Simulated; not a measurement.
Values are calculated unless marked as measured or tabulated.
Problem. The mean radii <r> (bohr) of the occupied orbitals of an atom or ion are listed with their occupations. Level of theory: scalar-relativistic Kohn-Sham, LDA (Slater exchange, VWN5 correlation), spin-polarised, spherical densities, finite nucleus; Fermi nuclear charge, rms radius of each element as measured or else 0.836 A^(1/3) + 0.57 fm (a radial shooting solver on a logarithmic mesh with Libxc functionals).

orbital  occ.      <r>
1s down     1  0.01555
1s up       1  0.01555
2s up       1  0.06542
2s down     1  0.06541
2p up       3  0.05967
2p down     3  0.05967
3s up       1   0.1687
3s down     1   0.1686
3p up       3   0.1709
3p down     3   0.1708
3d up       5   0.1548
3d down     5   0.1547
4s up       1   0.3653
4s down     1   0.3654
4p up       3   0.3876
4p down     3   0.3878
4d up       5   0.4002
4d down     5   0.4005
4f up       7   0.3951
4f down     5   0.3956

Name the element and its charge. Open shells, if any, are filled with parallel spins first.

Solution. Z = 84, polonium, charge +26: Po26+ in [Kr] 4d10 4f12. The 1s radius gives Z: for a bare nucleus <r> = (2 gamma + 1)/(2Z) with gamma = sqrt(1 - (Z/c)^2), 0.01536 bohr for Z = 84, and screening makes it slightly larger (0.01555 here). The occupations add up to 58, and the charge is Z minus that.

Run time: the run behind this needed 0.19 s (wall time) on one thread (processor not recorded).
